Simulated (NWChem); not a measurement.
System meant: InNH₆O₂; SMILES of its parts N.[OH][InH][OH]

NWChem input:

```
start job
memory heap 200 mb stack 900 mb global 1100 mb
geometry units angstroms noautoz
  In    -0.328145    -0.000063     0.305185
  H     -0.993876     0.000149     1.892863
  O     -0.165593     1.673926    -0.838977
  H     -0.981907     2.157665    -0.993290
  O     -0.167651    -1.673881    -0.839530
  H     -0.984580    -2.156500    -0.994229
  N      1.953520    -0.001655     0.051404
  H      2.648127    -0.002439     0.794235
  H      2.071651     0.829813    -0.532165
  H      2.070054    -0.832926    -0.532766
end
basis spherical
  In library def2-svp
  H library def2-svp
  O library def2-svp
  N library def2-svp
end
ecp
  In library def2-ecp
end
dft
  odft
  mult 2
  xc pbe0
  iterations 150
  mulliken
end
task dft energy
```

End of the output:

```
 Summary of "ao basis" -> "" (spherical)
 ------------------------------------------------------------------------------
       Tag                 Description            Shells   Functions and Types
 ---------------- ------------------------------  ------  ---------------------
 In                         def2-svp                10       26   4s4p2d
 H                          def2-svp                 3        5   2s1p
 O                          def2-svp                 6       14   3s2p1d
 N                          def2-svp                 6       14   3s2p1d

                                 NWChem DFT Module
                                 -----------------

 Summary of "ao basis" -> "ao basis" (spherical)
 ------------------------------------------------------------------------------
       Tag                 Description            Shells   Functions and Types
 ---------------- ------------------------------  ------  ---------------------
 In                         def2-svp                10       26   4s4p2d
 H                          def2-svp                 3        5   2s1p
 O                          def2-svp                 6       14   3s2p1d
 N                          def2-svp                 6       14   3s2p1d

      Symmetry analysis of basis
      --------------------------

        a'         60
        a"         38

  number of electrons :                   50
  multiplicity        :                    2
 ------------------------------------------------------------------------
  no. of electrons and multiplicity not compatible                  50
 ------------------------------------------------------------------------
 ------------------------------------------------------------------------
  current input line :
    31: task dft energy
 ------------------------------------------------------------------------
 ------------------------------------------------------------------------
 There is an error in the input file
 ------------------------------------------------------------------------
 For more information see the NWChem manual at https://nwchemgit.github.io

0: no. of electrons and multiplicity not compatible:Received an Error in Communication
```

**Question.** Find the fault in this run and fix the input.

**Answer.** The program refused the input. Cause: the multiplicity doesn't fit the number of electrons (an even count wants an odd multiplicity, and the reverse). This input runs:
```
start job
memory heap 200 mb stack 900 mb global 1100 mb
geometry units angstroms noautoz
  In    -0.328145    -0.000063     0.305185
  H     -0.993876     0.000149     1.892863
  O     -0.165593     1.673926    -0.838977
  H     -0.981907     2.157665    -0.993290
  O     -0.167651    -1.673881    -0.839530
  H     -0.984580    -2.156500    -0.994229
  N      1.953520    -0.001655     0.051404
  H      2.648127    -0.002439     0.794235
  H      2.071651     0.829813    -0.532165
  H      2.070054    -0.832926    -0.532766
end
basis spherical
  * library def2-svp
end
ecp
  In library def2-ecp
end
dft
  xc pbe0
  iterations 150
  mulliken
end
task dft energy
```
It converges to -398.58580 Ha (PBE0/def2-SVP with def2 effective core potentials on In).
